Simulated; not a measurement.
Relaxation of a periodic cell of 20 atoms, HCS$_{2}$F (contents 4 HF + 4 CS2, density as packed 1.32 g/cm³ with natural masses), to a largest force component of 0.3 eV/Å in at most 15 steps.

Level of theory: DFT PBE-D3(BJ), scalar-relativistic, plane waves, PAW. Settings: accuracy low, cutoff 420 eV, k mesh 1x1x1, fermi-dirac smearing 0.05 eV, no spin polarisation.

```xyz
20
Lattice="7.8428 0.0000 0.0000 0.0000 7.8428 0.0000 0.0000 0.0000 7.8428" Properties=species:S:1:pos:R:3:forces:R:3
F 0.521 3.348 6.330 -0.83 -0.58 0.07
H 0.520 3.346 5.396 0.01 0.06 -0.14
F 5.376 1.912 7.540 -0.05 -0.07 -0.01
H 5.609 1.408 6.790 0.00 0.03 0.04
F 6.713 3.889 2.577 0.59 -0.69 -0.29
H 6.834 4.278 1.737 0.07 -0.01 -0.17
F 4.798 5.529 2.280 -0.86 0.59 -1.09
H 4.341 4.796 1.927 -0.19 -0.22 -0.11
S 7.113 6.905 3.454 0.70 0.74 -0.50
C 7.158 7.013 1.897 0.25 0.36 0.17
S 7.202 7.122 0.341 0.69 0.77 0.19
S 3.939 1.155 3.508 0.13 0.04 -0.12
C 3.005 0.982 4.747 -0.20 -0.05 0.21
S 2.071 0.808 5.985 0.15 -0.05 -0.11
S 2.443 5.106 7.335 -0.60 0.37 -0.90
C 2.264 5.133 5.785 0.05 0.22 0.98
S 2.085 5.159 4.234 -0.74 0.01 -0.42
S 5.284 5.014 7.568 0.47 -0.52 -0.37
C 5.259 4.984 6.007 0.54 -0.50 -0.48
S 5.234 4.954 4.446 -0.17 -0.52 3.06
```

Task: Where does it end, and by what steps?

Result: It did not converge within its limit. Limits of this set-up: coarse k mesh, low accuracy level. After 14 steps the energy has fallen by 3.883 eV; S11 moved furthest, 2.27 Å.

```tsv
step	energy less start (eV)	largest force component (eV/Å)	accepted
0	0.0000	3.062	yes
1	-1.1687	1.287	yes
2	-1.7506	2.129	yes
3	-2.1603	1.524	yes
4	-2.4823	1.539	yes
5	-2.7650	1.022	yes
6	-3.0059	1.192	yes
7	-3.1993	0.910	yes
8	-3.3464	0.769	yes
9	-3.4662	1.195	yes
10	-3.5699	0.717	yes
11	-3.6496	0.761	yes
12	-3.7063	1.575	yes
13	-3.8080	1.387	yes
14	-3.8829	1.529	yes
```

```xyz
20
Lattice="7.8428 0.0000 0.0000 0.0000 7.8428 0.0000 0.0000 0.0000 7.8428" Properties=species:S:1:pos:R:3
F -0.508 2.066 6.091
H -0.105 2.744 5.528
F 5.405 2.128 7.845
H 5.993 2.100 7.087
F 6.785 3.429 2.267
H 6.556 2.855 1.495
F 3.816 5.266 2.009
H 4.632 5.247 1.533
S 7.085 7.227 3.356
C 7.879 7.955 2.225
S 8.656 8.695 1.087
S 4.113 1.440 2.894
C 3.363 1.103 4.218
S 2.616 0.772 5.552
S 2.077 5.360 7.056
C 1.540 4.739 5.738
S 1.000 4.117 4.397
S 6.429 5.552 7.797
C 5.623 5.185 6.497
S 4.813 4.860 5.214
```

The run took 24 s on 1 thread of INTEL(R) XEON(R) PLATINUM 8581C CPU @ 2.30GHz (Emerald Rapids), with other jobs on the host, peak memory 0.52 GiB.
